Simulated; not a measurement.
Reactions of C2H8BN, SMILES `CB(C)N`.

Program: an electronic-structure code. Geometries: PBE0-D4/def2-TZVP. ΔE: electronic, gas phase. CBS: MP2 limit from def2 TZ/QZ plus the TZ coupled-cluster correction, frozen cores. This one scheme is used for every species, atoms too. Open shells (•) are unrestricted, without spin–orbit coupling. def2 core potentials past Kr. For Te outer-core shells are correlated without core-valence functions, so the limit isn't a true one: a few kJ/mol of doubt a bond, and 10 to 20 or more in all where bonds break to atoms. One conformer a species, not always the lowest.

Problem. Order these by ΔE at CCSD(T)/CBS, lowest first. (Estimate.)
A. `CB(C)N` + H₂ → `CBN` + CH₄
B. `CB(C)N` + H₂Te → `CB(N)[TeH]` + CH₄
C. `CB(C)N` + HCl → `CB(N)Cl` + CH₄
D. `CB(C)N` + H–F → `CB(N)F` + CH₄
E. `CB(C)N` + `BN` → `BNB(C)N` + CH₄
F. `CB(C)N` + `C[SiH](N)O` → `CN[SiH](C)O` + `CBN`
G. `CB(C)N` → `[CH2]B(C)N`• + H•
H. `CB(C)N` + CH₃NH₂ → `CNB(C)C` + NH₃

Solution. D (-33.3 kcal/mol), C (-23.3 kcal/mol), E (-18.6 kcal/mol), B (-14.0 kcal/mol), A (-5.9 kcal/mol), H (-1.9 kcal/mol), F (+19.7 kcal/mol), G (+104.8 kcal/mol).

Largest T1 diagnostic: 0.013, for `[CH2]B(C)N`•.

Wall-clock times of runs on species here (2 to 15 atoms): PBE0-D4/def2-TZVP relaxation (18 runs), 0.15 to 37 s each; PBE0-D4/def2-TZVP vibrational analysis (17 runs), 0.15 s to 3.7 min each. They ran on 2 to 4 threads of various AMD EPYC, Arm Neoverse and Intel Xeon processors (where recorded). Some hosts were shared with other jobs. The program was a development build.
